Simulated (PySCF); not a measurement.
A PySCF script (with the pyscf-properties extension) for the NMR shieldings of SMILES [GeH2]1[Si@](C)(C#N)CC[CH2]1, C5H11GeNSi, on a GFN2-xTB geometry:

```python
import basis_set_exchange as bse
import numpy as np
from pyscf import gto, dft
from pyscf.prop import nmr

atoms = """
C    -2.323563    0.537961   -0.934339
Si   -0.993745    0.039041    0.331138
C    -1.873249   -0.538178    1.879724
N    -2.409391   -0.876942    2.834055
C     0.164773   -1.371061   -0.258965
C     1.455363   -0.753506   -0.801528
C     2.113926    0.184041    0.211839
Ge    0.763928    1.547844    0.740503
H    -2.910476    1.373585   -0.565018
H    -3.006427   -0.282161   -1.135266
H    -1.871330    0.838492   -1.875311
H     0.408828   -2.024785    0.581146
H    -0.293263   -1.996411   -1.025943
H     2.153328   -1.549126   -1.078696
H     1.228335   -0.191970   -1.714150
H     3.022270    0.611863   -0.212261
H     2.415505   -0.388477    1.092235
H     1.074883    2.107829    2.102937
H     0.870501    2.741213   -0.179563
"""
names = dict.fromkeys(["C", "Si", "N", "Ge", "H"], "pcSseg-1")
basis = {el: gto.basis.parse(bse.get_basis(n, elements=[el], fmt="nwchem")) for el, n in names.items()}
mol = gto.M(atom=atoms, basis=basis, charge=0, verbose=0)
mf = dft.RKS(mol, xc="PBE0")
mf.grids.level = 2
mf.grids.alignment = dft.numint.BLKSIZE   # the property module wants whole blocks of grid points
mf.conv_tol = 1e-9
mf.kernel()

calc = nmr.RKS(mf)   # GIAO
C = mf.mo_coeff
Co = C[:, mf.mo_occ > 0]
resp = mf.gen_response(singlet=True, hermi=2)
def vind(x):   # induced exchange potential for any number of trial vectors
    d = np.einsum("pi,xij,qj->xpq", C, 2 * x.reshape(-1, C.shape[1], Co.shape[1]), Co, optimize=True)
    return np.einsum("xpq,pi,qj->xij", resp(d - d.transpose(0, 2, 1)), C, Co, optimize=True).ravel()
mo1, _ = nmr.rhf.solve_mo1(calc, with_cphf=vind)
sigma = calc.kernel(mo1)
for i, s in enumerate(sigma):   # ppm
    print("%2d %-2s %9.2f" % (i, mol.atom_pure_symbol(i), np.trace(s) / 3))
```

**Question.** Give the expected output.

**Answer.** 
```
 0 C     189.10
 1 Si    379.91
 2 C      60.20
 3 N     -96.89
 4 C     164.40
 5 C     158.99
 6 C     168.61
 7 Ge   1576.63
 8 H      31.12
 9 H      30.96
10 H      31.52
11 H      30.71
12 H      30.24
13 H      29.29
14 H      30.70
15 H      30.06
16 H      30.85
17 H      27.78
18 H      28.15
```

These numbers come from an equivalent density-fitted implementation of the same equations, which agrees with the script to about 0.01 ppm for H and up to a few tenths of a ppm for heavy atoms, so last digits may differ.

Relativistic effects, spin–orbit coupling among them, are left out; they matter for Ge and for the light atoms bonded to it.

Size and cost of the density-fitted run: 222 basis functions, 110 s wall time on 1 thread of an Arm Neoverse N1, shared host; peak memory 0.99 GiB.
